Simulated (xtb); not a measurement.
xtb was given this input:
```
$ xtb mol.xyz --gfn 2 --chrg 1 --vomega --json

# file mol.xyz
5

Si     1.36772088    -0.02471399    -0.02393030
Si    -1.05300966     0.01902733     0.01842396
H     -1.44822553     1.41063739    -0.23624940
H     -1.45380218    -0.43904159     1.35527507
H     -1.50392935    -0.89198248    -1.04193694
```

**Question.** What does this run give for the vertical ionisation energy (with the method's empirical shift), vertical electron affinity (with the method's empirical shift)?

**Answer.** 
* **vertical ionisation energy (with the method's empirical shift)**: 14.30 eV
* **vertical electron affinity (with the method's empirical shift)**: 5.39 eV
